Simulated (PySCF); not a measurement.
Cl3Sc, triplet, at a GFN2-xTB geometry (such geometries of metal compounds can be far from the true shape) (the multiplicity is a formal guess). Base run: PySCF with B3LYP/6-31G**.

Input for PySCF:
```python
from pyscf import gto, scf, dft

mol = gto.Mole()
mol.atom = '''
    Sc   -0.305521   -0.023381    0.213407
    Cl    1.773216   -0.126430   -0.815400
    Cl   -0.592849   -1.150558    2.198355
    Cl   -0.802959    1.305872   -1.646575
'''
mol.basis = '6-31g**'
mol.charge = 0
mol.spin = 2
mol.verbose = 4
mol.build()

mf = dft.UKS(mol)
mf.xc = 'b3lyp'
mf.kernel()
mf.analyze()
```

Each row names what was changed in the base input (with any setting that the change needs).

| change | ΔE vs base (eV) | <S^2> | SCF cycles | outcome |
|---|---|---|---|---|
| base | 0.00 | 2.005 | 18 | converged |
| charge = 0; multiplicity = 5 | 6.22 | 6.006 | 30 | converged |
| charge = 2; multiplicity = 3; reference = restricted open-shell | - | - | 50 | not converged |
| charge = 1; multiplicity = 4 | 11.15 | 3.759 | 24 | converged |
| charge = 1; multiplicity = 4; reference = restricted open-shell | - | - | 50 | not converged |
| charge = 2; multiplicity = 3 | 23.82 | 2.031 | 17 | converged |
| charge = 1; multiplicity = 2 | 7.20 | 0.759 | 15 | converged |
| charge = -1; multiplicity = 2 | -5.12 | 0.751 | 13 | converged |
| charge = 0; multiplicity = 7 | - | - | 50 | not converged |
| charge = 1; multiplicity = 2; reference = restricted open-shell | 7.25 | 0.750 | 17 | converged |
| charge = -1; multiplicity = 2; reference = restricted open-shell | -5.11 | 0.750 | 14 | converged |
| reference = restricted open-shell | 0.53 | 2.000 | 31 | converged |
| charge = 0; multiplicity = 5; reference = restricted open-shell | - | - | 50 | not converged |
| charge = 0; multiplicity = 1 | -3.11 | 0.000 | 11 | converged |

Open shells are given as the SCF converged; they aren't shown to be the lowest states, and a large step between rows can be another state.

All states are at the same geometry, so the differences are vertical. Another spin state of an ion may lie lower. Anions depend strongly on diffuse functions, and one that lies above the neutral species isn't bound at this level. A row whose <S^2> is well above S(S+1) is a mixture of spin states.
